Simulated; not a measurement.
Values are calculated unless marked as measured or tabulated.
Exchange energies: the exact (Fock) value of the Kohn-Sham orbitals and density-functional approximations, as 100 (|E| - |E exact|)/|E exact|, negative where the magnitude is too small. Species: Tc+ [Kr] 4d5 5s1; No [Rn] 5f14 7s2. Level of theory: non-relativistic Kohn-Sham, exchange-only LDA, spin-polarised, spherical densities, point nucleus (a radial shooting solver on a logarithmic mesh with Libxc functionals). Every spin shell is full or empty, so the densities are truly spherical. Functionals are evaluated on that one density, not self-consistently.

functional            Tc+        No
exact (hartree)  -124.064  -511.504
LDA                 -5.14     -3.35
PBEsol              -2.37     -1.58
revPBE              -0.25     -0.21
PW91                +0.02     +0.08
OPTX                +1.09     +2.23
B86b                +0.04     +0.03
EV93                -0.17     -0.52
MVS                 +0.06     +0.05

Of two timed runs behind this, the shorter took 0.29 s of wall time and the longer 0.49 s, on one thread (processor not recorded).
